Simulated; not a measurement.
Gas-phase electronic energies from the program, PBE0-D4/def2-TZVP geometries. CCSD(T)/CBS adds triple-zeta CCSD(T) − MP2 to the extrapolated MP2 energy (def2 sets, frozen cores). Functionals use def2-TZVPP. B3LYP here is the variant with VWN-RPA as its local correlation; programs differ in this. Each species was taken in one conformer, which may not be the lowest. Close contacts that the SMILES don't draw, and that count in the energies: H···Al 2.01 Å in `[AlH2][S][AlH][SiH3]`.

Consider the cleavage of the Si–Al bond: `[AlH2][S][AlH][SiH3]` + `N[SiH](N)O` → `N[SiH](N)O[SiH3]` + `[AlH2][S][AlH2]`.

(1) Is it downhill or uphill in electronic energy at CCSD(T)/CBS, and by how much? (Best estimate.)

(2) What do these levels give: PBE0-D4, B3LYP-D4, ωB97M-V, r2SCAN, PBE0, B3LYP, MP2/def2-TZVPP, SCS-MP2/def2-TZVPP, CCSD/def2-TZVPP, CCSD(T)/def2-TZVPP, MP2/CBS(def2), CCSD/CBS(def2)? (Estimate.)

Largest T1 diagnostic among the species: 0.013.

Answers

(1) Computed: Downhill: ΔE = -0.94 eV.

(2) The calculation gave: PBE0-D4 -0.69, B3LYP-D4 -1.01, ωB97M-V -0.96, r2SCAN -0.82, PBE0 -0.71, B3LYP -1.04, MP2/def2-TZVPP -1.02, SCS-MP2/def2-TZVPP -1.11, CCSD/def2-TZVPP -1.02, CCSD(T)/def2-TZVPP -0.94, MP2/CBS(def2) -1.02, CCSD/CBS(def2) -1.02 eV.

From PBE to PBE0 (25 % exact exchange), in def2-TZVPP and without D4, ΔE moves by −0.10 eV. In def2-TZVPP, CCSD(T) changes the Hartree–Fock value by +0.52 eV (the triples alone add +0.08 eV) and MP2 changes it by +0.44 eV.

Wall times of runs on species here (7 to 13 atoms): PBE0-D4/def2-TZVPP single point (4 runs), 1.8 to 8.5 s each on 2 threads, plus one NVIDIA H100 GPU for one of the runs; PBE0-D4/def2-TZVP vibrational analysis (3 runs), 63 s to 4.4 min each on 2 threads. They ran on various AMD EPYC and Arm Neoverse processors (where recorded). Some hosts and some GPUs were shared, and the program was a development build.
